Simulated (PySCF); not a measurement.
A PySCF script (with the pyscf-properties extension) for the NMR shieldings of SMILES O[Si@]([SiH3])([GeH3])CCl, CH9ClGeOSi2, on a GFN2-xTB geometry:

```python
import basis_set_exchange as bse
import numpy as np
from pyscf import gto, dft
from pyscf.prop import nmr

atoms = """
O    -0.428322    0.527322    1.867215
Si   -0.197396    0.075435    0.316276
Si   -2.044392   -1.252939   -0.117211
Ge    1.998933   -0.738622    0.026534
C    -0.156769    1.685467   -0.752546
Cl    1.505572    2.335951   -0.705781
H     0.184419    1.096880    2.329829
H    -2.075268   -2.427551    0.755463
H    -2.015123   -1.747375   -1.498213
H    -3.318666   -0.551105    0.051540
H     2.550669   -0.662009   -1.362306
H     2.144584   -2.200186    0.358212
H     3.056566   -0.104689    0.885353
H    -0.817404    2.463208   -0.377647
H    -0.391817    1.508201   -1.798630
"""
names = dict.fromkeys(["O", "Si", "Ge", "C", "Cl", "H"], "pcSseg-1")
basis = {el: gto.basis.parse(bse.get_basis(n, elements=[el], fmt="nwchem")) for el, n in names.items()}
mol = gto.M(atom=atoms, basis=basis, charge=0, verbose=0)
mf = dft.RKS(mol, xc="PBE0")
mf.grids.level = 2
mf.grids.alignment = dft.numint.BLKSIZE   # the property module wants whole blocks of grid points
mf.conv_tol = 1e-9
mf.kernel()

calc = nmr.RKS(mf)   # GIAO
C = mf.mo_coeff
Co = C[:, mf.mo_occ > 0]
resp = mf.gen_response(singlet=True, hermi=2)
def vind(x):   # induced exchange potential for any number of trial vectors
    d = np.einsum("pi,xij,qj->xpq", C, 2 * x.reshape(-1, C.shape[1], Co.shape[1]), Co, optimize=True)
    return np.einsum("xpq,pi,qj->xij", resp(d - d.transpose(0, 2, 1)), C, Co, optimize=True).ravel()
mo1, _ = nmr.rhf.solve_mo1(calc, with_cphf=vind)
sigma = calc.kernel(mo1)
for i, s in enumerate(sigma):   # ppm
    print("%2d %-2s %9.2f" % (i, mol.atom_pure_symbol(i), np.trace(s) / 3))
```

**Question.** What are the results?

**Answer.** 
```
 0 O     308.13
 1 Si    316.43
 2 Si    466.83
 3 Ge   1709.12
 4 C     144.46
 5 Cl    878.40
 6 H      30.20
 7 H      28.13
 8 H      28.46
 9 H      28.20
10 H      28.46
11 H      28.76
12 H      28.27
13 H      28.54
14 H      28.87
```

These numbers come from an equivalent density-fitted implementation of the same equations, which agrees with the script to about 0.01 ppm for H and up to a few tenths of a ppm for heavy atoms, so last digits may differ.

Relativistic effects, spin–orbit coupling among them, are left out; they matter for Ge and for the light atoms bonded to it.

Size and cost of the density-fitted run: 192 basis functions, 34 s wall time on 1 thread of an Arm Neoverse V2, shared host; peak memory 0.95 GiB.
